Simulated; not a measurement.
C2H5NSi (`CC1=N[SiH2]1`). Total charge 0; spin multiplicity 1.

Z-matrix (Å, degrees):
```
C
C 1 1.477
H 1 1.093 2 109.8
H 1 1.093 2 109.9 3 117.4
H 1 1.092 2 110.5 3 -121.3
N 2 1.276 1 131.5 3 121.0
Si 2 1.786 1 159.2 3 -59.0
H 7 1.478 2 122.2 1 82.7
H 7 1.478 2 122.2 1 -82.8
```

**Question.** What are the harmonic wavenumbers in cm⁻¹ at PBE0-D4/def2-TZVP (finite differences of forces, unscaled)? (An estimate is asked.)

**Answer.** Computed: 140, 307, 314, 571, 573, 656, 659, 739, 960, 989, 1016, 1209, 1383, 1457, 1458, 1682, 2257, 2273, 3049, 3128, 3139.

**Question.** Is this a minimum?

**Answer.** Yes, all 21 modes are real.

**Question.** Give the ideal-gas thermochemistry at 298.15 K and 1 bar (rigid rotor, harmonic oscillator; point group Cs, symmetry number 1).

**Answer.** Zero-point energy 167.2 kJ/mol; H(298) − E = 183.3 kJ/mol; entropy 298.0 J/(mol·K), of which translation 162.0, rotation 102.9, vibration 33.0; G(298) − E = 94.5 kJ/mol.

Wall-clock times of runs on this molecule (9 atoms): PBE0-D4/def2-TZVP relaxation, 30 s; PBE0-D4/def2-TZVP vibrational analysis, 2.1 min. They ran on 2 threads of Arm Neoverse V1. The hosts were shared, so the times are rough. The program was a development build.
